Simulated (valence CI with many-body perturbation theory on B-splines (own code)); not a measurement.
**E1 transitions of Md⁶⁸⁺**

Method: configuration interaction combined with many-body perturbation theory (CI+MBPT): five valence electrons over a frozen Dirac-Fock core [Ar] 3d10, radial functions for each j: 11 s, 11 p, 10 d, 8 f, 5 g, 2 h, with the one-electron correlation potential Σ1, the two-electron term Σ2, the three-electron term Σ3, Breit, model QED; selected CI, second order for the rest, scaled by the run's own slope (own B-spline code, finite nucleus).

No measured spectrum was set against this ion. As an estimate, large intervals hold to a few tenths of a per cent, small ones and those within an open d or f shell to about a per cent. Among the levels kept, up to 2100 cm⁻¹ of a level comes from second order outside the variational space, and about a tenth of that is noise between levels of different J, which matters for small intervals.

Lines 101 to 150 of 562 in falling wavelength, among levels below 12480 × 10³ cm⁻¹, chosen from the strongest by gf and those to the six lowest levels. Wavelengths and rates use the calculated energies. Electric multipoles are in the length gauge, E1 and E2 with the static RPA response of the core. Weak lines are less certain than strong ones. Lines between different terms over intervals too small for the method are left out, as are lines whose strength nearly cancels. Where a level lies close to another of its J and parity, the split of strength between their lines is uncertain. The highest levels of a list are the least certain.

Levels are named by their leading jj configuration (3d3/2^4 stands for four electrons in 3d with j = 3/2), which in mixed levels can hold well under half, so a name can repeat and another be missing. Letters in brackets count levels of one name in rising energy.

```tsv
λ vac (Å)	Upper	Lower	A (s⁻¹)	log gf	Branch %
48.75	(4s^2 4p1/2 4p3/2 4d3/2) J=3/2 [a]	(4s^2 4p1/2 4p3/2^2) J=3/2	2.02e+10	-1.54	2.5
48.75	(4s^2 4p1/2 4p3/2 4d3/2) J=1/2 [a]	(4s^2 4p1/2 4p3/2^2) J=3/2	2.44e+10	-1.76	58.8
48.67	(4s^2 4p1/2^2 4d3/2) J=3/2	(4s^2 4p1/2^2 4p3/2) J=3/2	5.85e+10	-1.08	100.0
48.11	(4s 4p1/2^2 4d3/2 4d5/2) J=7/2 [b]	(4s 4p1/2^2 4p3/2 4d5/2) J=7/2 [a]	4.61e+10	-0.89	3.5
47.97	(4s^2 4p1/2 4d3/2 4d5/2) J=9/2	(4s^2 4p1/2 4p3/2 4d5/2) J=9/2	5.87e+10	-0.69	16.3
46.99	(4s^2 4p1/2 4d3/2 4f5/2) J=9/2	(4s^2 4p1/2 4d3/2 4d5/2) J=9/2	5.04e+10	-0.78	49.5
45.98	(4s^2 4p1/2 4p3/2 4d3/2) J=3/2 [b]	(4s^2 4p1/2 4p3/2^2) J=1/2	9.44e+09	-1.92	0.0
45.80	(4s^2 4p1/2 4p3/2 4d3/2) J=1/2 [b]	(4s^2 4p1/2 4p3/2^2) J=1/2	2.55e+09	-2.79	0.0
45.63	(4s 4p1/2^2 4d3/2 4d5/2) J=9/2	(4s 4p1/2^2 4p3/2 4d5/2) J=9/2	7.68e+10	-0.62	20.8
44.93	(4s^2 4p1/2^2 4f5/2) J=5/2	(4s^2 4p1/2^2 4d5/2) J=5/2	2.28e+10	-1.38	2.4
44.80	(4s^2 4p1/2 4p3/2 4d3/2) J=5/2 [b]	(4s^2 4p1/2 4p3/2^2) J=5/2	7.24e+09	-1.88	0.0
44.19	(4s^2 4p1/2 4p3/2 4d3/2) J=3/2 [b]	(4s^2 4p1/2 4p3/2^2) J=5/2	6.66e+09	-2.11	0.0
43.83	(4s^2 4p1/2 4d3/2 4f7/2) J=9/2 [b]	(4s^2 4p1/2 4p3/2 4f7/2) J=7/2 [a]	4.83e+10	-0.86	0.3
43.56	(4s^2 4p1/2 4p3/2 4d3/2) J=5/2 [b]	(4s^2 4p1/2 4p3/2^2) J=3/2	6.12e+09	-1.98	0.0
42.98	(4s^2 4p1/2 4p3/2 4d3/2) J=3/2 [b]	(4s^2 4p1/2 4p3/2^2) J=3/2	2.56e+09	-2.55	0.0
42.82	(4s^2 4p1/2 4p3/2 4d3/2) J=1/2 [b]	(4s^2 4p1/2 4p3/2^2) J=3/2	4.68e+10	-1.59	0.3
41.51	(4s^2 4p1/2 4p3/2 4f7/2) J=5/2 [a]	(4s^2 4p1/2 4p3/2 4d5/2) J=5/2 [b]	8.56e+10	-0.88	13.1
41.39	(4s^2 4p1/2 4p3/2 4f7/2) J=7/2 [b]	(4s^2 4p1/2 4p3/2 4d5/2) J=7/2 [b]	7.20e+10	-0.83	7.5
41.33	(4s 4p1/2^2 4p3/2 4f7/2) J=7/2 [b]	(4s 4p1/2^2 4p3/2 4d5/2) J=5/2 [b]	1.74e+11	-0.45	3.2
41.22	(4s^2 4p1/2 4p3/2 4f7/2) J=9/2 [b]	(4s^2 4p1/2 4p3/2 4d5/2) J=7/2 [b]	1.69e+11	-0.37	28.3
41.17	(4s 4p1/2^2 4p3/2 4f7/2) J=3/2	(4s 4p1/2^2 4p3/2 4d5/2) J=1/2	2.63e+11	-0.57	37.1
41.09	(4s^2 4p1/2 4d3/2 4f7/2) J=7/2 [b]	(4s^2 4p1/2 4p3/2 4f5/2) J=5/2 [c]	1.04e+11	-0.68	0.5
41.02	(4s^2 4p1/2 4p3/2 4f7/2) J=7/2 [b]	(4s^2 4p1/2 4p3/2 4d5/2) J=5/2 [b]	1.13e+11	-0.64	11.7
40.71	(4s^2 4p1/2 4p3/2 4f7/2) J=3/2	(4s^2 4p1/2 4p3/2 4d5/2) J=1/2	2.66e+11	-0.58	38.3
40.67	(4s^2 4p1/2 4p3/2 4f7/2) J=5/2 [b]	(4s^2 4p1/2 4p3/2 4d5/2) J=3/2 [b]	2.76e+11	-0.39	30.9
40.54	(4s 4p1/2^2 4p3/2 4f7/2) J=9/2 [a]	(4s 4p1/2^2 4p3/2 4d5/2) J=7/2 [a]	1.87e+11	-0.34	23.6
40.49	(4s 4p1/2^2 4p3/2 4f7/2) J=7/2 [a]	(4s 4p1/2^2 4p3/2 4d5/2) J=7/2 [a]	9.93e+10	-0.71	4.6
40.49	(4s 4p1/2^2 4p3/2 4f5/2) J=7/2 [b]	(4s 4p1/2^2 4p3/2 4d5/2) J=5/2 [a]	5.23e+10	-0.99	1.1
40.45	(4s^2 4p1/2 4p3/2 4f7/2) J=3/2	(4s^2 4p1/2 4p3/2 4d5/2) J=3/2 [b]	9.36e+10	-1.04	13.5
40.44	(4s^2 4p1/2 4d3/2 4f7/2) J=5/2 [b]	(4s^2 4p1/2 4p3/2 4f5/2) J=3/2 [b]	9.51e+10	-0.85	0.5
40.27	(4s^2 4p1/2 4d3/2 4f5/2) J=5/2 [b]	(4s^2 4p1/2 4d3/2 4d5/2) J=3/2 [a]	9.57e+10	-0.85	0.7
40.23	(4s 4p1/2^2 4p3/2 4f7/2) J=5/2 [a]	(4s 4p1/2^2 4p3/2 4d5/2) J=3/2 [a]	2.86e+11	-0.38	25.5
40.09	(4s^2 4p1/2 4d3/2 4f7/2) J=9/2 [a]	(4s^2 4p1/2 4d3/2 4d5/2) J=9/2	7.01e+10	-0.77	10.7
40.00	(4s 4p1/2^2 4p3/2 4f7/2) J=5/2 [b]	(4s 4p1/2^2 4p3/2 4d5/2) J=3/2 [b]	2.75e+11	-0.40	4.4
39.83	(4s^2 4p1/2^2 4f7/2) J=7/2	(4s^2 4p1/2^2 4d5/2) J=5/2	5.13e+11	-0.01	99.9
39.78	(4s^2 4p1/2 4d3/2 4f7/2) J=7/2 [a]	(4s^2 4p1/2 4d3/2 4d5/2) J=5/2	2.03e+11	-0.41	8.0
39.71	(4s^2 4p1/2 4d3/2 4f7/2) J=5/2 [b]	(4s^2 4p1/2 4d3/2 4d5/2) J=3/2 [b]	3.18e+11	-0.35	1.6
39.69	(4s^2 4p1/2 4d3/2 4f7/2) J=5/2 [a]	(4s^2 4p1/2 4d3/2 4d5/2) J=3/2 [a]	2.49e+11	-0.45	3.9
39.65	(4s 4p1/2^2 4d5/2^2) J=7/2	(4s^2 4p1/2 4d3/2 4d5/2) J=5/2	1.47e+11	-0.56	7.7
39.64	(4s^2 4p1/2 4d3/2 4f7/2) J=3/2	(4s^2 4p1/2 4d3/2 4d5/2) J=1/2	4.03e+11	-0.42	43.2
39.63	(4s^2 4p1/2 4p3/2 4f7/2) J=7/2 [a]	(4s^2 4p1/2 4p3/2 4d5/2) J=5/2 [a]	2.77e+11	-0.28	9.9
39.60	(4s^2 4p1/2 4d3/2 4f7/2) J=9/2 [a]	(4s^2 4p1/2 4d3/2 4d5/2) J=7/2	3.80e+11	-0.05	58.1
39.54	(4s 4p1/2^2 4p3/2 4f7/2) J=7/2 [a]	(4s 4p1/2^2 4p3/2 4d5/2) J=5/2 [a]	2.82e+11	-0.28	13.2
39.44	(4s^2 4p1/2 4d3/2 4f7/2) J=7/2 [a]	(4s^2 4p1/2 4d3/2 4d5/2) J=7/2	7.49e+10	-0.85	2.9
39.37	(4s^2 4p1/2 4d3/2 4f7/2) J=7/2 [b]	(4s^2 4p1/2 4p3/2 4f5/2) J=5/2 [b]	2.60e+11	-0.32	1.3
39.34	(4s^2 4p1/2 4d3/2 4f7/2) J=3/2	(4s^2 4p1/2 4d3/2 4d5/2) J=3/2 [a]	2.25e+11	-0.68	24.1
39.31	(4s 4p1/2^2 4d5/2^2) J=7/2	(4s^2 4p1/2 4d3/2 4d5/2) J=7/2	8.66e+10	-0.79	4.5
39.28	(4s 4p1/2^2 4p3/2 4f7/2) J=7/2 [b]	(4s 4p1/2^2 4p3/2 4d5/2) J=7/2 [b]	7.54e+10	-0.86	1.4
39.27	(4s^2 4p3/2^2 4d5/2) J=9/2	(4s 4p1/2^2 4p3/2 4d5/2) J=7/2 [b]	4.21e+10	-1.01	5.2
39.25	(4s^2 4p1/2 4d3/2 4f7/2) J=11/2	(4s^2 4p1/2 4d3/2 4d5/2) J=9/2	3.62e+11	0.00	82.6
```

Task: How does gf follow from A for the line at 41.39 Å?

Result: gf = 1.4992 × (2J+1)_upper × A / σ², with σ = 2415913 cm⁻¹ and 2J+1 = 8: gf = 0.148.

Run time: a run of the calculation behind this took 4.9 min (wall time) on one thread of Arm Neoverse V2. The host was shared with other jobs, which can slow a run.
